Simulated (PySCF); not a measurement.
A mixed set of molecules.

All values: PBE0/pcSseg-1 (PySCF) at PBE0-D3(BJ)/def2-SVP geometries, gas phase, one conformer each. The calculation is non-relativistic, for germanium too.

Problem. Rank by HOMO energy, highest first.
A. `C#[C][GeH2][GeH3]`
B. `CC#[N+][AlH2-][O]C`
C. `C#C[SiH2]P[SiH3]`
D. `O=CO[SiH2]F`

Solution. B (-6.79 eV), C (-7.46 eV), A (-7.79 eV), D (-8.86 eV).

Problem. Rank by the lowest Hirshfeld charge on any atom, highest value first.
A. `C#C[SiH2]P[SiH3]`
B. `N[SiH2]B(Cl)Cl`
C. `C(=O)O[SiH2]F`

Solution. A (-0.158 e), C (-0.241 e), B (-0.318 e).

Problem. Rank by the highest Hirshfeld charge on any atom, lowest value first.
A. `N[SiH2]B(Cl)Cl`
B. `CC#[N+][AlH2-][O]C`
C. `O=CO[SiH2]F`
D. `C#C[SiH2]P[SiH3]`
E. `C#[C][GeH2][GeH3]`

Solution. E (+0.266 e), A (+0.278 e), D (+0.294 e), B (+0.375 e), C (+0.493 e).

All values together:

```csv
SMILES,formula,μ (D),HOMO (eV),LUMO (eV),lowest IAO charge (e),highest IAO charge (e),lowest Hirshfeld charge (e),highest Hirshfeld charge (e)
O=CO[SiH2]F,CH3FO2Si,0.49,-8.86,-0.51,-0.577 (O),+1.260 (Si),-0.241 (O),+0.493 (Si)
CC#[N+][AlH2-][O]C,C3H8AlNO,8.55,-6.79,-0.89,-0.675 (O),+0.749 (Al),-0.324 (O),+0.375 (Al)
N[SiH2]B(Cl)Cl,BCl2H4NSi,1.74,-7.48,-2.07,-0.832 (N),+0.736 (Si),-0.318 (N),+0.278 (Si)
C#C[SiH2]P[SiH3],C2H7PSi2,1.54,-7.46,-0.58,-0.342 (C),+0.588 (Si),-0.158 (C),+0.294 (Si)
C#[C][GeH2][GeH3],C2H6Ge2,0.22,-7.79,-0.08,-0.294 (C),+0.405 (Ge),-0.164 (C),+0.266 (Ge)
```

Conformers: `[O:1]=[CH:2][O:3][SiH2:4][F:5]` with O1–C2–O3–Si4 1°, C2–O3–Si4–F5 179°; `[CH3:1][C:2]#[N+:3][AlH2-:4][O:5][CH3:6]` with N3–Al4–O5–C6 -86°; `[NH2:1][SiH2:2][B:3]([Cl:4])[Cl:5]` with H–N1–Si2–B3 -37° and 180°, N1–Si2–B3–Cl4 13°; `[CH:1]#[C:2][SiH2:3][PH:4][SiH3:5]` with C2–Si3–P4–Si5 -44°.

Time and hardware: 5 timed runs behind this (PBE0/pcSseg-1 NMR shielding; inputs of 8 to 14 atoms) took 6.5 to 14 s of wall time each (median 12 s), on one thread of Arm Neoverse V1 or Arm Neoverse V2 (where recorded). Some hosts were shared, so the times are rough.
